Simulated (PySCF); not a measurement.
# Rn: excitation energy

Rn [Rn] (1S) → Rn [Xe] 4f14 5d10 6s2 6p5 6d1 (high-spin determinant), as a difference of total energies. Computed with PySCF 2.14 in aug-cc-pVQZ-PP with one added diffuse shell each of s, p, d, f, g type with ECP60MDF (8s8p6d4f3g, 117 functions), with scalar relativity through the core potential. Correlated levels: valence: 5s2 5p6 5d10 frozen. The calculations carry no spin-orbit coupling.

| method | excitation energy (eV) |
| --- | --- |
| UHF | 8.896 |
| LDA | 9.398 |
| PBE | 9.092 |
| PBE0 | 9.260 |
| r2SCAN | 9.354 |
| wB97X-V | 9.623 |
| revPBE | 9.023 |
| M06 | 8.950 |
| MP2 (valence) | 9.528 |
| SCS-MP2 (valence) | 9.557 |

Q: How much does correlation contribute at MP2 (valence)?

A: 9.528 − (8.896) = 0.632 eV, measured against UHF.

The promoted electron is Rydberg-like, and one or two diffuse shells describe it only roughly, which tends to raise the upper state.

One determinant can mix LS terms or lose the atom's symmetry, so its energy needn't be that of a pure term.
